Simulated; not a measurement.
Reactions of C2H5IOSi, SMILES `OC([SiH3])=CI`.

Gas-phase electronic energies from the program, PBE0-D4/def2-TZVP geometries. CBS: MP2 limit from def2 TZ/QZ plus the TZ coupled-cluster correction, frozen cores. This one scheme is used for every species. Double bonds are as drawn, so ΔE can hold a change between cis and trans. Elements past krypton have def2 core potentials. For I, Se, Ti outer-core shells are correlated without core-valence functions, which leaves a few kJ/mol of doubt a bond. Scalar relativity is left out up to krypton. One conformer a species, not always the lowest.

| reaction | MP2/CBS(def2) (kcal/mol) | CCSD(T)/CBS(def2) (kcal/mol) |
| --- | --- | --- |
| `O/C([SiH3])=C\I` → `[SiH3][C@H]1O[C@@H]1I` | 21.1 | 21.6 |
| `O/C([SiH3])=C\I` + `S[SiH](Cl)Cl` → `[SiH3]S[SiH](Cl)Cl` + `O/C=C\I` | -15.9 | -15.1 |
| `O/C([SiH3])=C\I` + `B1C[SiH2]1` → `[SiH3][SiH]1BC1` + `O/C=C\I` | -1.3 | -2.7 |
| `O/C([SiH3])=C\I` + `CSBO` → `CSBO[SiH3]` + `O/C=C\I` | -21.0 | -21.1 |
| `O/C([SiH3])=C\I` + H₂ → `O/C=C\I` + SiH₄ | -2.7 | -4.6 |
| `O/C([SiH3])=C\I` + `N=CCF` → `FC/C=N\[SiH3]` + `O/C=C\I` | -6.0 | -5.5 |
| `O/C([SiH3])=C\I` + `[OH][Ti]([F])([F])[F]` → `[F][Ti]([F])([F])[O][SiH3]` + `O/C=C\I` | -27.0 | -27.1 |
| `O/C([SiH3])=C\I` + `CC[SeH]` → `CC[Se][SiH3]` + `O/C=C\I` | -14.9 | -14.3 |
| `O/C([SiH3])=C\I` + HCl → `O/C([SiH3])=C\Cl` + HI | 7.1 | 5.5 |
| `O/C([SiH3])=C\I` + H₂ → `[SiH3]/C=C/I` + H₂O | -17.9 | -18.3 |

Largest T1 diagnostic: 0.023, for `[OH][Ti]([F])([F])[F]`.

Wall-clock times of runs on species here (2 to 12 atoms): PBE0-D4/def2-TZVP relaxation (22 runs), 0.15 to 72 s each; PBE0-D4/def2-TZVP vibrational analysis (17 runs), 0.15 s to 3.4 min each. They ran on 2 to 4 threads of various AMD EPYC, Arm Neoverse and Intel Xeon processors (where recorded). Some hosts were shared, so the times are rough. The program was a development build.
